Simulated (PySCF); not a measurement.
**Two-dimensional NMR puzzle**

Compound of formula C₇H₄ClFO. Correlations simulated from computed shifts and the bond graph:

HSQC (one-bond C–H):
| δH | δC |
| --- | --- |
| 8.42 | 137.9 |
| 8.38 | 139.1 |
| 7.92 | 142.3 |
| 7.80 | 135.5 |

COSY cross peaks (H two or three bonds apart, from the bond graph; peaks can be absent where the dihedral angle is near 90°):
| δH | δH |
| --- | --- |
| 8.42 | 7.80 |
| 7.92 | 7.80 |

HMBC (two and three bonds, from the bond graph):
| δH | δC |
| --- | --- |
| 8.42 | 165.0, 142.3, 139.1, 135.5, 131.4 |
| 8.38 | 165.0, 147.1, 142.3, 137.9, 131.4 |
| 7.92 | 147.1, 139.1, 137.9, 135.5 |
| 7.80 | 147.1, 142.3, 137.9, 131.4 |

Carbons without hydrogens: δ 165.0, 147.1, 131.4.

Theory: shielding tensors at PBE0/pcSseg-1 (GIAO), structure optimised with GFN2-xTB, in PySCF 2.14.0 with density-fitted response routines (no solvent, one conformer, relativity neglected).

Referencing at the same level of theory: ¹H (σ = 31.72 ppm), ¹³C (σ = 186.93 ppm) against TMS.

Exchangeable hydrogens are left out of these lists.

Question: Work out the connectivity.

Answer: `O=C(F)c1cccc(Cl)c1`.

Numbering as in the mapped SMILES `[O:1]=[C:2]([F:3])[c:4]1[cH:5][cH:6][cH:7][c:8]([Cl:9])[cH:10]1` (H(Xn): hydrogen on atom n).

δC 165.0 is C2, a carbonyl carbon. δC 147.1 is C8, an aromatic carbon bearing chlorine. δC 142.3 is C7, an aromatic CH (δH 7.92). δC 139.1 is C10, an aromatic CH (δH 8.38). δC 137.9 is C5, an aromatic CH (δH 8.42). δC 135.5 is C6, an aromatic CH (δH 7.80). δC 131.4 is C4, a substituted aromatic carbon. HMBC from δH 8.42 reaches the proton-free carbons C2, C4. HMBC from δH 8.38 reaches the proton-free carbons C2, C8, C4. HMBC from δH 7.92 reaches the proton-free carbon C8. HMBC from δH 7.80 reaches the proton-free carbons C8, C4. COSY links 8.42–7.80, 7.92–7.80.

This is the structure that produced the data.

Carbons that carry Cl, above all several Cl atoms, come out too deshielded, partly because spin–orbit coupling is missing. Shifts are as computed. Against solution values, carbons near 30 ppm lie about +3 ppm off and those near 130 ppm about +5 ppm; carbons on Cl a further +6 ppm. Of 1211 compounds with measured shifts, 218 miss one by over three times the rms of a fit or turn the order of signals round; such compounds aren't used in these exercises.

Cost: the PBE0/pcSseg-1 NMR shielding run behind this (14 atoms in its input) took 55 s (wall time) on one thread of Arm Neoverse N1, with a peak memory of 0.86 GiB. The host was shared with other jobs, which can slow a run.
